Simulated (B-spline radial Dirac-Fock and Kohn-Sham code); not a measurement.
Method: independent-particle rates on relativistic LDA orbitals of the hole state (multipoles up to L = 3, Coulomb Auger matrix elements, transition energies from Dirac-Fock). Computed with a B-spline atomic structure program. Free neutral atoms.

Question: Order these holes by fluorescence yield, smallest first.
A. Hg M5 (3d5/2)
B. Er K (1s)
C. La L2 (2p1/2)
D. Ni L3 (2p3/2)
E. Rg L3 (2p3/2)

Answer: D (0.00781), A (0.0261), C (0.110), E (0.595), B (0.947).
